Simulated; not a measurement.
Two isomers of C2H9NSSi: A = `NCC([SiH3])S`, B = `C[SiH](N)CS`.

Computed with an electronic-structure code on PBE0-D4/def2-TZVP structures; ΔE is electronic, products minus reactants. CBS: MP2 limit from def2 TZ/QZ plus the TZ coupled-cluster correction, frozen cores. Functionals use def2-TZVPP. B3LYP here is the variant with VWN-RPA as its local correlation; programs differ in this. Each species was taken in one conformer, which may not be the lowest.

(1) Which isomer does CCSD(T)/CBS put lower? Give the gap. (An estimate is asked.)

(2) Give E(B) − E(A) in kJ/mol with PBE0-D4, CCSD/def2-TZVPP, MP2/def2-TZVPP, HF/def2-TZVPP, B3LYP, B3LYP-D4, ωB97M-V. (Best estimate.)

Largest T1 diagnostic: 0.011.

Results:

(1) The program gave: B, by 166.0 kJ/mol.

(2) The program gave: PBE0-D4 -163.5, CCSD/def2-TZVPP -162.8, MP2/def2-TZVPP -166.8, HF/def2-TZVPP -167.2, B3LYP -168.4, B3LYP-D4 -165.9, ωB97M-V -167.6. None reverses the order clearly.

From PBE to PBE0 (25 % exact exchange), in def2-TZVPP and without D4, E(B) − E(A) moves by −3.4 kJ/mol.

Wall times of runs on species here (14 atoms): PBE0-D4/def2-TZVPP single point (2 runs), 2.7 to 4.5 s each; CCSD(T)/def2-TZVPP single point (2 runs), 3.2 to 7.1 min each. They ran on 4 threads of Intel Xeon 6975P-C or Intel Xeon Platinum 8488C. The hosts were shared, so the times are rough. The program was a development build.
